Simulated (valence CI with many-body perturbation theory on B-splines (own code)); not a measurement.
**Sg XXV: fill in the table**

Method: relativistic CI+MBPT: four valence electrons over a frozen Dirac-Fock core [Xe] 4f14 5d10, radial functions for each j: 7 s, 7 p, 7 d, 7 f, 4 g, 2 h, with the one-electron correlation potential Σ1 (screened to all orders), the two-electron term Σ2, the three-electron term Σ3, Breit, model QED; selected single and double excitations, second order for the rest, scaled by the run's own slope (own B-spline code, finite nucleus).

No measured spectrum was set against this ion. As an estimate, terms of the open shell hold to a few per cent of their energy, and close levels can change places; configurations with another count of f electrons can be misplaced by thousands of cm⁻¹. The start configuration was taken from a lighter ion of the sequence.

| Level | E (eV) |
| --- | --- |
| (5f5/2^2 6s^2) J=4 | 0.0000 |
| (5f5/2^2 6s^2) J=2 | 1.617 |
| (5f5/2^3 6s) J=4 | 4.680 |
| (5f5/2 5f7/2 6s^2) J=5 | 5.229 |
| (5f5/2^3 6s) J=5 | 6.019 |
| (5f5/2^2 6s^2) J=0 | 6.109 |
| (5f5/2 5f7/2 6s^2) J=4 | 6.180 |
| (5f5/2 5f7/2 6s^2) J=3 | ? |
| (5f5/2^3 6s) J=1 | ? |
| (5f5/2 5f7/2 6s^2) J=6 | 8.174 |
| (5f5/2^3 6s) J=2 [a] | 8.386 |
| (5f5/2 5f7/2 6s^2) J=2 | ? |
| (5f5/2^3 6s) J=2 [b] | 9.479 |
| (5f5/2 5f7/2 6s^2) J=1 | ? |
| (5f5/2^2 5f7/2 6s) J=6 [a] | 9.850 |
| (5f5/2^3 6s) J=3 | ? |
| (5f5/2^2 5f7/2 6s) J=5 [a] | 10.365 |
| (5f5/2^2 5f7/2 6s) J=4 [a] | ? |
| (5f5/2^2 5f7/2 6s) J=2 [a] | 11.842 |
| (5f7/2^2 6s^2) J=4 | 11.853 |

Levels are named by their leading jj configuration (3d3/2^4 stands for four electrons in 3d with j = 3/2), which in mixed levels can hold well under half, so a name can repeat and another be missing. Letters in brackets count levels of one name in rising energy.

(1) The levels stand in rising order. What does the calculation give for the missing energies?

Answers

(1) (5f5/2 5f7/2 6s^2) J=3 6.193; (5f5/2^3 6s) J=1 7.818; (5f5/2 5f7/2 6s^2) J=2 8.555; (5f5/2 5f7/2 6s^2) J=1 9.701; (5f5/2^3 6s) J=3 10.250; (5f5/2^2 5f7/2 6s) J=4 [a] 11.580.

Run time: the calculation behind this needed 4.5 min of wall time on one thread of Intel Xeon at 2.3 GHz. The host was shared with other jobs.
